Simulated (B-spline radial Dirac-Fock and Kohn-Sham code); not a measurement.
## X-ray scattering factor of Au⁷⁺

System: Au⁷⁺ in the configuration 1s2 2s2 2p6 3s2 3p6 3d10 4s2 4p6 4d10 4f14 5s2 5p6 5d4.

Input of the calculation (task.json; shells as n, l, electrons):

```json
{"items": [{
  "Z": 79,
  "q": 7,
  "cfg": [[1, 0, 2], [2, 0, 2], [2, 1, 6], [3, 0, 2], [3, 1, 6], [3, 2, 10], [4, 0, 2], [4, 1, 6], [4, 2, 10], [4, 3, 14], [5, 0, 2], [5, 1, 6], [5, 2, 4]],
  "A": 197,
  "rrms": 5.4371,
  "do": ["scatter"],
  "s": [0.0, 0.06, 0.08, 0.09, 0.11, 0.14, 0.17, 0.2, 0.24, 0.29, 0.35, 0.43, 0.52, 0.62, 0.75, 0.91, 1.1, 1.32, 1.6, 1.93, 2.33, 2.82, 3.4],
  "pz": [0, 0.1, 0.2, 0.3, 0.4, 0.5, 0.6, 0.8, 1.0, 1.2, 1.4, 1.6, 1.8, 2.0, 2.5, 3.0, 4.0, 5.0, 7.0, 10.0, 15.0, 20.0, 30.0, 40.0, 60.0, 100.0],
  "hv_scatter": [1000, 5000, 8047.8, 10000, 50000, 200000, 500000, 1000000]
}]}
```

Launch: `python xray_run.py task.json out`

Level of theory: Dirac-Fock densities; a radial finite-basis atomic code. f₀ is the Fourier transform of the spherical electron density, S the Waller-Hartree incoherent function, and s = sin θ/λ. The electron scattering factor follows from the Mott-Bethe formula f_e = 0.023934 Å⁻¹·(Z − f₀)/s².

```tsv
s (Å⁻¹)	f₀	S	f_e (Å)
0	72.000	0.000	–
0.06	71.343	0.616	50.907
0.08	70.843	1.073	30.506
0.09	70.543	1.342	24.987
0.11	69.853	1.951	18.094
0.14	68.605	3.010	12.694
0.17	67.138	4.194	9.823
0.2	65.497	5.450	8.080
0.24	63.110	7.170	6.603
0.29	59.946	9.310	5.423
0.35	56.096	11.800	4.475
0.43	51.188	14.974	3.600
0.52	46.230	18.349	2.901
0.62	41.479	21.792	2.336
0.75	36.291	25.681	1.817
0.91	31.015	29.677	1.387
1.1	25.956	33.737	1.049
1.32	21.543	37.883	0.789
1.6	17.828	42.529	0.572
1.93	15.197	47.198	0.410
2.33	13.001	51.616	0.291
2.82	10.630	55.453	0.206
3.4	8.216	58.626	0.147
```

f₀ starts at the number of electrons, 72, and has fallen to half at s ≈ 0.76 Å⁻¹. The sum of ⟨r²⟩ over the electrons is 25.07 bohr². For an ion f_e diverges as s goes to zero, because of the net charge.
